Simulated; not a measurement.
Values are calculated unless marked as measured or tabulated.
Species: Ba V. Configuration: [Kr] 4d10 5p4 4f2 (not the ground configuration).

Level of theory: scalar-relativistic Kohn-Sham, PBE, spin-polarised, spherical densities, finite nucleus; open shells are filled with parallel spins first (spin-orbit coupling, left out, can overturn this in heavy ions); Fermi nuclear charge, rms radius 4.8378 fm (a radial shooting solver on a logarithmic mesh with Libxc functionals).

Energy parts (eV):
part                      energy
total                 -221202.68
kinetic                233496.01
electron-nucleus      -533465.07
Hartree                 84116.91
exchange-correlation    -5350.53

Orbitals (lengths in bohr, moments of r in powers of bohr; r(max) is where P^2 peaks):
orbital  occ.  eigenvalue (eV)   r(max)      <r>
1s up       1        -37294.09  0.01643  0.02558
1s down     1        -37293.97  0.01643  0.02558
2s up       1        -5924.527  0.09287   0.1097
2s down     1        -5924.479  0.09287   0.1097
2p up       3        -5316.791  0.07462  0.09618
2p down     3        -5316.699  0.07462  0.09618
3s up       1        -1276.605   0.2663   0.2919
3s down     1        -1276.193   0.2662   0.2918
3p up       3        -1081.708   0.2605   0.2898
3p down     3        -1081.283   0.2605   0.2898
3d up       5        -798.6820   0.2150   0.2664
3d down     5        -798.3306   0.2150   0.2663
4s up       1        -277.8683   0.6257   0.6760
4s down     1        -276.5297   0.6256   0.6755
4p up       3        -215.2625   0.6548   0.7188
4p down     3        -213.8620   0.6546   0.7177
4d up       5        -124.4579   0.6983   0.8075
4d down     5        -122.8607   0.6975   0.8038
5p up       3         -54.1249    1.640    1.800
5p down     1         -50.8807    1.639    1.819
4f up       2         -33.1424   0.8509    1.317
4f down     0         -30.7278   0.8336    1.302

The highest occupied level is 4f up at -33.142 eV. Spin moment in Bohr magnetons: 4.

The calculation behind this took 0.23 s on one thread (processor not recorded).
